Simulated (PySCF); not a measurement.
Match the calculated data to a structure.

All candidates are C5H9ClSi2.

| technique | computed result |
| --- | --- |
| 13C NMR | chemical shifts (computed TMS as zero) by class: 163.9 (1 C), 140.4 (1 C), 113.1 (1 C), 76.2 (1 C), 6.5 (1 C) ppm [GIAO B97-2/pcSseg-1] |
| Triplet | lowest triplet excitation (Tamm–Dancoff): 3.77 eV [TDA CAM-B3LYP/def2-SVPD] |
| NMR, other nuclei | isotropic shieldings of nuclei other than C and H, by class: 427 (1 Si), 440 (1 Si), 663 (1 Cl) ppm [GIAO B97-2/pcSseg-1] |
| Polarisability | 129.9 au [CAM-B3LYP/def2-SVPD] |
| Dipole | 3.26 D [CAM-B3LYP/def2-SVPD] |
| Rotational structure | rotational constants A, B, C: 1.631, 0.573, 0.430 GHz [PBE0-D3(BJ)/def2-SVP] |

The electronic properties come from PySCF, for the isolated species, density fitting. Levels stand in brackets. One conformer (not necessarily the lowest) at the PBE0-D3(BJ)/def2-SVP geometry, without solvent, vibrations or thermal averaging. Each NMR value is the plain mean over a class of atoms that symmetry, rotation or inversion makes alike.

Question: Which candidate is it?
A. `C#C[Si@]1(Cl)CCC[SiH2]1`
B. `CC#C[SiH2]/C(Cl)=C/[SiH3]`
C. `[SiH3]C#C[Si@H](Cl)C1CC1`

Answer: B. It is `CC#C[SiH2]/C(Cl)=C/[SiH3]`. Numbering: `[CH3:1][C:2]#[C:3][SiH2:4]/[C:5]([Cl:6])=[CH:7]/[SiH3:8]`. Its formula, C5H9ClSi2, gives 3 degrees of unsaturation: 0 rings and 3 π bonds in the structure found. 5 carbons fall into 5 classes; from least to most shielded: vinylic C–Cl carbon [C5] (163.9 ppm), alkene CH carbon [C7] (140.4 ppm), alkyne carbon [C2] (113.1 ppm), alkyne carbon [C3] (76.2 ppm), propargylic carbon [C1] (6.5 ppm). The other shieldings belong to: 427 ppm, SiH2 silicon [Si4]; 440 ppm, SiH3 silicon [Si8]; 663 ppm, vinyl chlorine [Cl6]. By its constants the optimised geometry is an asymmetric top.

The others, at the same levels:
- `[SiH3]C#C[Si@H](Cl)C1CC1` fails: its computed 13C shifts are 115.6 (1 C), 109.5 (1 C), 4.3 (1 C), 3.8 (1 C), 0.3 (1 C) ppm, lowest triplet excitation (Tamm–Dancoff) is 4.49 eV (against 3.77 eV) and static isotropic polarisability is 125.1 au (against 129.9 au).
- `C#C[Si@]1(Cl)CCC[SiH2]1` fails: its computed 13C shifts are 104.1 (1 C), 85.0 (1 C), 24.6 (1 C), 24.5 (1 C), 11.9 (1 C) ppm, lowest triplet excitation (Tamm–Dancoff) is 4.75 eV (against 3.77 eV) and static isotropic polarisability is 122.6 au (against 129.9 au).

Each candidate is one conformer, not necessarily the lowest. The conformers computed, where there is a choice (atom-mapped SMILES and torsion angles):
- `[CH3:1][C:2]#[C:3][SiH2:4]/[C:5]([Cl:6])=[CH:7]/[SiH3:8]`: C3–Si4–C5–Cl6 -179°
- `[SiH3:1][C:2]#[C:3][Si@H:4]([Cl:5])[CH:6]1[CH2:7][CH2:8]1`: C3–Si4–C6–C7 -159°

The conformers of `C#C[Si@]1(Cl)CCC[SiH2]1` aren't listed.

Wall time of the runs with 17 atoms in the input: B97-2/pcSseg-1 NMR shielding (3 runs), 23 to 30 s each; PBE0-D3(BJ)/def2-SVP geometry optimisation, 1.9 min; TDDFT CAM-B3LYP/def2-SVPD (3 runs), 4.6 to 8 min each. They ran on one thread of Arm Neoverse V2. Each time covers all that its run computed. The hosts were shared, so the times are rough.
